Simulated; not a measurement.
Q: All-electron atom: Bk3+ in [Rn] 5f7 7p1 (not the ground configuration). Method: Dirac Kohn-Sham, PBE, spin-unpolarised, spherical densities, point nucleus; open shells fill j = l - 1/2 first; computed with a radial shooting solver on a logarithmic mesh with Libxc functionals. Some entries of the table are withheld. Estimate them.

orbital,occ.,eigenvalue (hartree),<r^2> (bohr^2),r(max) (bohr)
1s1/2,2,-4852.619,0.0002239,0.007332
2s1/2,2,-925.9630,0.003271,0.04463
2p1/2,2,-893.9660,0.002228,0.03137
2p3/2,4,-710.1299,0.003388,0.04098
3s1/2,2,-238.6403,0.02122,0.1264
3p1/2,2,-224.1791,0.01897,0.1167
3p3/2,4,-181.2258,0.02503,0.1356
3d3/2,4,-158.9863,(1),0.1039
3d5/2,6,-150.5601,(2),0.1088
4s1/2,2,-63.64305,0.09729,0.2806
4p1/2,2,-57.04281,0.09648,0.2762
4p3/2,4,-45.54546,0.1228,0.3123
4d3/2,4,-35.24709,0.1205,0.2993
4d5/2,6,-33.17676,0.1286,0.3094
4f5/2,6,-19.61498,0.1185,0.2599
4f7/2,8,-19.05165,0.1224,0.2642
5s1/2,2,-15.48176,0.4041,0.5749
5p1/2,2,-12.82175,0.4338,0.5886
5p3/2,4,-9.92519,0.5517,0.6614
5d3/2,4,-6.05928,0.6749,0.7044
5d5/2,6,-5.62611,0.7233,0.7274
6s1/2,2,-3.24725,(3),1.201
6p1/2,2,-2.43654,2.295,1.298
6p3/2,4,-1.92990,3.045,1.487
5f5/2,6,-1.44601,1.472,0.8759
5f7/2,1,-1.38478,1.546,0.8926
7p1/2,1,(4),12.72,3.129
7p3/2,0,(5),15.84,3.536

A: 
(1) 3d3/2 <r^2> (bohr^2): 0.01865
(2) 3d5/2 <r^2> (bohr^2): 0.02025
(3) 6s1/2 <r^2> (bohr^2): 1.885
(4) 7p1/2 eigenvalue (hartree): -0.75848
(5) 7p3/2 eigenvalue (hartree): -0.66971

Time and hardware: the calculation behind this needed 0.25 s of wall time on one thread (processor not recorded).
